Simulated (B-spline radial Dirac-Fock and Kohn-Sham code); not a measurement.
# Scattering functions of N⁺

System: N⁺ in the configuration [He] 2s2 2p2, inside a Watson sphere of charge -1 and radius 1.6 Å (a model of the Madelung potential; inside it an electron's potential energy is raised by 9.0 eV).

The computed values come from a B-spline atomic structure program: configuration-average Dirac-Fock orbitals. f₀ is the Fourier transform of the spherical electron density, S the Waller-Hartree incoherent function, and s = sin θ/λ.

```tsv
s (Å⁻¹)	f₀	S
0	6.000	0.000
0.05	5.858	0.208
0.1	5.466	0.758
0.15	4.909	1.484
0.2	4.290	2.216
0.25	3.692	2.845
0.3	3.166	3.335
0.35	2.734	3.693
0.4	2.396	3.950
0.45	2.139	4.136
0.5	1.948	4.277
0.6	1.699	4.489
0.7	1.551	4.663
0.8	1.445	4.823
0.9	1.355	4.973
1	1.268	5.114
1.1	1.181	5.243
1.2	1.095	5.359
1.4	0.927	5.550
1.6	0.774	5.691
1.8	0.641	5.790
2	0.528	5.858
2.5	0.327	5.946
3	0.206	5.979
3.5	0.133	5.991
4	0.089	5.996
5	0.043	5.999
6	0.023	6.000
```

f₀ starts at the number of electrons, 6, and has fallen to half at s ≈ 0.32 Å⁻¹. The sum of ⟨r²⟩ over the electrons is 7.883 bohr².
